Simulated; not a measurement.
The multiplicity was assumed; other spin states weren't computed.

B3LYP has the VWN-RPA correlation part, as in Gaussian. 

Calculation: B3LYP-D3(BJ)/def2-SVPD // PBE0-D3(BJ)/def2-SVP.

Input:
```yaml
crystal:
  periodic: [false, false, false]
  atoms:
    - { symbol: B, position_ang: [-4.835581, -0.002195, -0.501384] }
    - { symbol: B, position_ang: [-4.15011, 1.419716, -0.299426] }
    - { symbol: B, position_ang: [-3.307786, 2.8818, -0.296795] }
    - { symbol: B, position_ang: [-2.42074, 4.188017, -0.49575] }
    - { symbol: B, position_ang: [-4.148048, -1.423487, -0.301877] }
    - { symbol: B, position_ang: [-3.326063, -0.001624, 0.148389] }
    - { symbol: B, position_ang: [-2.518913, 1.452485, 0.334742] }
    - { symbol: B, position_ang: [-1.664405, 2.879338, 0.149215] }
    - { symbol: B, position_ang: [-0.846295, 4.304951, -0.295583] }
    - { symbol: B, position_ang: [-3.303701, -2.884492, -0.301003] }
    - { symbol: B, position_ang: [-2.516603, -1.454738, 0.330739] }
    - { symbol: B, position_ang: [-1.662528, -0.000945, 0.613423] }
    - { symbol: B, position_ang: [-0.831595, 1.438443, 0.610031] }
    - { symbol: B, position_ang: [-0.001608, 2.907937, 0.336301] }
    - { symbol: B, position_ang: [0.841037, 4.305394, -0.297321] }
    - { symbol: B, position_ang: [-2.415235, -4.189831, -0.49936] }
    - { symbol: B, position_ang: [-1.661268, -2.88138, 0.148931] }
    - { symbol: B, position_ang: [-0.83046, -1.439848, 0.612596] }
    - { symbol: B, position_ang: [0.830336, 1.439917, 0.612614] }
    - { symbol: B, position_ang: [1.661209, 2.881371, 0.14887] }
    - { symbol: B, position_ang: [2.41532, 4.189792, -0.499298] }
    - { symbol: B, position_ang: [-0.840993, -4.305408, -0.297082] }
    - { symbol: B, position_ang: [0.001532, -2.907875, 0.336497] }
    - { symbol: B, position_ang: [0.831478, -1.43841, 0.610455] }
    - { symbol: B, position_ang: [1.66237, 0.001004, 0.613631] }
    - { symbol: B, position_ang: [2.516535, 1.454781, 0.331109] }
    - { symbol: B, position_ang: [3.303748, 2.884471, -0.300654] }
    - { symbol: B, position_ang: [0.84634, -4.304959, -0.295043] }
    - { symbol: B, position_ang: [1.664381, -2.879342, 0.14988] }
    - { symbol: B, position_ang: [2.518832, -1.452447, 0.335346] }
    - { symbol: B, position_ang: [3.326014, 0.001644, 0.149005] }
    - { symbol: B, position_ang: [4.148102, 1.423467, -0.301203] }
    - { symbol: B, position_ang: [2.420822, -4.18805, -0.494909] }
    - { symbol: B, position_ang: [3.307829, -2.881815, -0.295899] }
    - { symbol: B, position_ang: [4.150168, -1.41974, -0.298463] }
    - { symbol: B, position_ang: [4.835678, 0.002154, -0.500428] }
basis:
  gaussian: { orbitals: def2-svpd }
hamiltonian:
  xc: b3lyp
  dispersion: d3bj
output:
  orbitals: { seedname: orb }
  forces: true
scf:
  lower_state_search: light
magnetization:
  spin_polarized: false
```

Output:

```
Functional definition: B3LYP
5724 factors; their error is unknown
1.26 GiB of the device are held for the grids
22.87 GiB of device memory are held for the factors and their scratch space
mean field evaluation 1: about -24295.5723 eV, gradient 8.4e1 eV
mean field evaluation 2: about -24223.9185 eV, gradient 1.8e2 eV
mean field evaluation 4: about -24318.7979 eV, gradient 1.5e1 eV
mean field evaluation 8: about -24319.4307 eV, gradient 1.9e0 eV
mean field evaluation 16: about -24319.4072 eV, gradient 2.4e-3 eV
a density is far from that of the atoms, so the factors are made again for it
7010 factors; integrals over basis functions are off by at most 3.7e-4 eV
1.26 GiB of the device are held for the grids
18.87 GiB of device memory are held for the factors and their scratch space
mean field -24319.40751835 eV, -893.7217420129 hartree, gradient 5.1e-5 eV, S^2 0.000000; 0 other end points of the search recorded, 0 dependent functions left out
reference -24319.40803405 eV, -893.7217609644 hartree; 90, 90 occupied and 630, 630 virtual orbitals, 7010 factors
Total energy: -24323.28951198 eV, -893.8644026473 hartree
Atom 0 at    -4.835581    -0.002195    -0.501384 Å, force     0.130835     0.000134     0.045737 eV/Å
Atom 1 at    -4.150110     1.419716    -0.299426 Å, force    -0.029531    -0.037154    -0.015957 eV/Å
Atom 2 at    -3.307786     2.881800    -0.296795 Å, force     0.016759     0.044553    -0.015106 eV/Å
Atom 3 at    -2.420740     4.188017    -0.495750 Å, force     0.065805    -0.113715     0.044909 eV/Å
Atom 4 at    -4.148048    -1.423487    -0.301877 Å, force    -0.030206     0.036747    -0.015032 eV/Å
Atom 5 at    -3.326063    -0.001624     0.148389 Å, force     0.083037     0.000515    -0.023242 eV/Å
Atom 6 at    -2.518913     1.452485     0.334742 Å, force     0.050558    -0.029705     0.014485 eV/Å
Atom 7 at    -1.664405     2.879338     0.149215 Å, force     0.041140    -0.070853    -0.023162 eV/Å
Atom 8 at    -0.846295     4.304951    -0.295583 Å, force    -0.047253     0.007496    -0.015867 eV/Å
Atom 9 at    -3.303701    -2.884492    -0.301003 Å, force     0.016599    -0.044658    -0.014656 eV/Å
Atom 10 at    -2.516603    -1.454738     0.330739 Å, force     0.049823     0.029035     0.014322 eV/Å
Atom 11 at    -1.662528    -0.000945     0.613423 Å, force     0.055001    -0.000604    -0.002957 eV/Å
Atom 12 at    -0.831595     1.438443     0.610031 Å, force     0.026325    -0.046925    -0.009403 eV/Å
Atom 13 at    -0.001608     2.907937     0.336301 Å, force     0.000366    -0.058925     0.015087 eV/Å
Atom 14 at     0.841037     4.305394    -0.297321 Å, force     0.047217     0.006969    -0.016420 eV/Å
Atom 15 at    -2.415235    -4.189831    -0.499360 Å, force     0.065508     0.113473     0.045438 eV/Å
Atom 16 at    -1.661268    -2.881380     0.148931 Å, force     0.041927     0.071354    -0.023163 eV/Å
Atom 17 at    -0.830460    -1.439848     0.612596 Å, force     0.026255     0.047974    -0.005256 eV/Å
Atom 18 at     0.830336     1.439917     0.612614 Å, force    -0.026130    -0.047745    -0.004402 eV/Å
Atom 19 at     1.661209     2.881371     0.148870 Å, force    -0.041893    -0.071309    -0.023000 eV/Å
Atom 20 at     2.415320     4.189792    -0.499298 Å, force    -0.065590    -0.113445     0.045410 eV/Å
Atom 21 at    -0.840993    -4.305408    -0.297082 Å, force    -0.047151    -0.006990    -0.016436 eV/Å
Atom 22 at     0.001532    -2.907875     0.336497 Å, force    -0.000298     0.058741     0.015583 eV/Å
Atom 23 at     0.831478    -1.438410     0.610455 Å, force    -0.026331     0.046965    -0.009008 eV/Å
Atom 24 at     1.662370     0.001004     0.613631 Å, force    -0.055052     0.000479    -0.003597 eV/Å
Atom 25 at     2.516535     1.454781     0.331109 Å, force    -0.049946    -0.029138     0.013832 eV/Å
Atom 26 at     3.303748     2.884471    -0.300654 Å, force    -0.016589     0.044599    -0.014681 eV/Å
Atom 27 at     0.846340    -4.304959    -0.295043 Å, force     0.047181    -0.007511    -0.015793 eV/Å
Atom 28 at     1.664381    -2.879342     0.149880 Å, force    -0.041244     0.071001    -0.023680 eV/Å
Atom 29 at     2.518832    -1.452447     0.335346 Å, force    -0.050585     0.029677     0.014514 eV/Å
Atom 30 at     3.326014     0.001644     0.149005 Å, force    -0.082931    -0.000491    -0.023035 eV/Å
Atom 31 at     4.148102     1.423467    -0.301203 Å, force     0.030243    -0.036793    -0.014995 eV/Å
Atom 32 at     2.420822    -4.188050    -0.494909 Å, force    -0.065786     0.113786     0.044801 eV/Å
Atom 33 at     3.307829    -2.881815    -0.295899 Å, force    -0.016734    -0.044605    -0.014980 eV/Å
Atom 34 at     4.150168    -1.419740    -0.298463 Å, force     0.029511     0.037179    -0.016075 eV/Å
Atom 35 at     4.835678     0.002154    -0.500428 Å, force    -0.130840    -0.000111     0.045784 eV/Å
Dipole moment:    -0.000052    -0.000015     0.457983 e Å
```
